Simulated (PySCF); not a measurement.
Species: Au(pzH)I, C3H4AuIN2 (singlet state).
Bonds: Au1–N2, Au1–I11, N2–C3, N2–N6, C3–C4, C4–C5, C5–N6. Hydrogens: H7 on C3; H8 on C4; H9 on C5; H10 on N6.

Method: PBE0-D3(BJ)/def2-SVP geometry optimisation, gas phase, def2 core potentials past Kr (PySCF); density fitting, grid level 1; the optimiser is geomeTRIC in internal coordinates, started from a GFN2-xTB structure with every atom displaced at random (about 0.03 Å).

Step 0: E = -17940.5555 eV
```
atom  x, y, z in Å  |  force x, y, z in eV/Å
Au1    -0.0032   -0.0080   -2.6277   -0.152   0.099   0.594
N2     -0.0549    0.0288   -0.5214   -0.637   0.322  -1.071
C3     -0.8369    0.7455    0.2938    4.882  -3.405   2.694
C4     -0.3537    0.4391    1.6302   -4.511   2.815  -0.422
C5      0.5258   -0.5415    1.5126    2.288  -1.194   2.656
N6      0.7424   -0.7101    0.2274    0.669  -1.179  -1.229
H7     -1.4698    1.4467   -0.0468   -2.603   2.576  -1.358
H8     -0.8365    0.8585    2.5148    0.367  -0.164   0.115
H9      1.0719   -1.0344    2.3581   -0.310   0.181  -1.166
H10     1.4034   -1.3636   -0.1662   -0.046  -0.015  -0.469
I11    -0.0905    0.0535   -5.1438    0.053  -0.037  -0.343
```

**Question.** Estimate the geometry and energy of step 1. (The exact step hangs on the optimiser's Hessian estimate; all steps are aligned on step 0, rigid shifts and turns removed.)

**Answer.** E = -17940.4658 eV, largest force 3.939 eV/Å
```
atom  x, y, z in Å  |  force x, y, z in eV/Å
Au1    -0.0169   -0.0085   -2.6285   -0.180   0.162  -0.003
N2     -0.0165    0.0222   -0.5418   -0.298   0.529   0.253
C3     -0.6951    0.7258    0.3603   -2.497   2.122  -1.176
C4     -0.4729    0.4671    1.7337    1.170  -0.977  -3.488
C5      0.5206   -0.4572    1.4854    1.746  -2.198   2.762
N6      0.7720   -0.7476    0.1900   -0.419   0.627   1.574
H7     -1.3847    1.4641   -0.0431   -0.202   0.037  -0.072
H8     -0.9911    0.8277    2.6196    0.360   0.018  -0.061
H9      1.0838   -0.9768    2.2547    0.228  -0.319   0.022
H10     1.4078   -1.4214   -0.2196    0.039   0.046   0.096
I11    -0.1089    0.0189   -5.1797    0.053  -0.045   0.093
```

The energy changes by +0.0897 eV. The first-order estimate −F·Δx gives -1.3775 eV and the mean of the old and new forces, exact on a quadratic surface, +0.0570 eV. The step makes an angle of 68° with the force vector and moves no atom by more than 0.189 Å. The energy falls at the start of this step and ends higher, so the step passed the lowest point of its straight line.

What follows is the cost of the whole optimisation. Hardware: Arm Neoverse V1, one thread, shared host with 32 logical CPUs at a one-minute load of 22. Cost: 2.1 min wall, 0.58 GiB resident at most.
